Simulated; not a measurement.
Results of a calculation; reference values are marked as such.
Problem. Ionisation of the californium ion Cf3+, [Rn] 5f9, to [Rn] 5f8 as the strength of local exchange is varied. Code: a radial shooting solver on a logarithmic mesh with Libxc functionals. Model: scalar-relativistic Kohn-Sham, Slater X-alpha exchange (alpha = 2/3 is LDA exchange), no correlation, spin-unpolarised, spherical densities, finite nucleus; Fermi nuclear charge, rms radius 5.84 fm (estimated from 0.836 A^(1/3) + 0.57 fm).

| alpha | E(Cf3+) (hartree) | exchange (hartree) | IE (eV) | -e of the level emptied (eV) | <r> of it (bohr) |
|---|---|---|---|---|---|
| 0.589 | -32825.9571 | -443.2928 | 37.248 | 29.483 (5f) | 1.145 |
| 0.667 | -32885.2575 | -502.9338 | 39.349 | 31.429 (5f) | 1.128 |
| 0.773 | -32966.0227 | -584.3334 | 42.305 | 34.182 (5f) | 1.107 |
| 0.796 | -32983.5742 | -602.0487 | 42.961 | 34.795 (5f) | 1.102 |
| 0.827 | -33007.2458 | -625.9556 | 43.854 | 35.630 (5f) | 1.096 |
| 0.902 | -33064.5878 | -683.9370 | 46.052 | 37.693 (5f) | 1.082 |
| x | -32930.9486 | -548.9597 | 41.008 | 32.972 (5f) | 1.116 |

Which alpha was used in the last row?

Solution. alpha = 0.727. NIST Atomic Spectra Database: 37.7 +/- 0.4 eV (semi-empirical). The Delta-SCF value meets it near alpha = 0.61. Spin polarisation and multiplet splitting are left out, so open shells lie too high by an amount that depends on their filling. Spin-orbit splitting is averaged out at the scalar-relativistic level.

Beside tabulated values, note that spin-unpolarised runs miss the spin-polarisation part of the exchange energy of open shells, and scalar-relativistic runs lack spin-orbit coupling.

Timing: 14 timed runs behind this took 0.36 to 0.41 s of wall time each (median 0.39 s), on one thread (processor not recorded).
